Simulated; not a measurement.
All-electron atom: neutral livermorium in [Rn] 5f14 6d10 7s2 7p4 (a chosen configuration; the ground configuration is not known).

Calculated with a radial shooting solver on a logarithmic mesh with Libxc functionals: scalar-relativistic Kohn-Sham, exchange-only r2SCAN, spin-polarised, spherical densities, finite nucleus; open shells are filled with parallel spins first (spin-orbit coupling, left out, can overturn this in heavy ions); meta-GGA in the generalised Kohn-Sham scheme; Fermi nuclear charge, rms radius 6.12 fm (estimated from 0.836 A^(1/3) + 0.57 fm).

Energy parts (hartree):
| part | energy |
|---|---|
| total | -51644.3593 |
| kinetic | 70733.2346 |
| electron-nucleus | -139759.1066 |
| Hartree | 18103.4974 |
| exchange | -721.9846 |

Orbitals (lengths in bohr, moments of r in powers of bohr; r(90%) holds 90 % of the orbital's charge):
orbital  occ.  eigenvalue (hartree)  r(90%)   <1/r>      <r^4>
1s up       1             -7798.404  0.0176   206.4  4.918e-08
1s down     1             -7798.403  0.0176   206.4  4.918e-08
2s up       1             -1619.055  0.0611   48.70  5.821e-06
2s down     1             -1619.055  0.0611   48.70  5.821e-06
2p up       3             -1182.508  0.0654   32.97  7.705e-06
2p down     3             -1182.508  0.0654   32.97  7.705e-06
3s up       1             -438.8699   0.149   17.14  0.0002094
3s down     1             -438.8695   0.149   17.14  0.0002094
3p up       3             -322.8051   0.168   12.94  0.0003327
3p down     3             -322.8048   0.168   12.94  0.0003327
3d up       5             -257.5041   0.160   11.53  0.0002732
3d down     5             -257.5039   0.160   11.53  0.0002732
4s up       1             -128.3392   0.307   7.450   0.003884
4s down     1             -128.3386   0.307   7.450   0.003884
4p up       3             -90.79656   0.352   5.915   0.006641
4p down     3             -90.79601   0.352   5.915   0.006641
4d up       5             -65.89093   0.372   5.261   0.008137
4d down     5             -65.89033   0.372   5.261   0.008137
4f up       7             -43.51008   0.363   4.880   0.007245
4f down     7             -43.50950   0.363   4.880   0.007244
5s up       1             -34.78436   0.594   3.521    0.05536
5s down     1             -34.78265   0.594   3.521    0.05536
5p up       3             -22.27458   0.696   2.836     0.1041
5p down     3             -22.27330   0.696   2.836     0.1041
5d up       5             -13.04290   0.794   2.434     0.1737
5d down     5             -13.04141   0.794   2.434     0.1737
5f up       7              -4.65263   0.955   2.020     0.3620
5f down     7              -4.65051   0.955   2.021     0.3620
6s up       1              -7.07445    1.19   1.644     0.8803
6s down     1              -7.07030    1.19   1.644     0.8817
6p up       3              -3.51381    1.49   1.257      2.206
6p down     3              -3.51252    1.49   1.257      2.197
6d up       5              -0.96661    2.08  0.9187      8.442
6d down     5              -0.95759    2.05  0.9268      7.811
7s up       1              -0.80081    2.89  0.6511      30.46
7s down     1              -0.75292    2.80  0.6709      27.07
7p up       3              -0.19763    4.51  0.4146      180.2
7p down     1              -0.12016    4.89  0.4024      256.8

The highest occupied level is 7p down at -3.270 eV. The density falls to 0.001 e/bohr^3 at r = 4.94 bohr. Summed over all electrons, <r^2> = 98.29 bohr^2, which gives a Langevin (diamagnetic) susceptibility term of -77.8 x 10^-6 cm^3/mol.

Cost: the calculation behind this took 0.31 s (wall time) on one thread (processor not recorded).
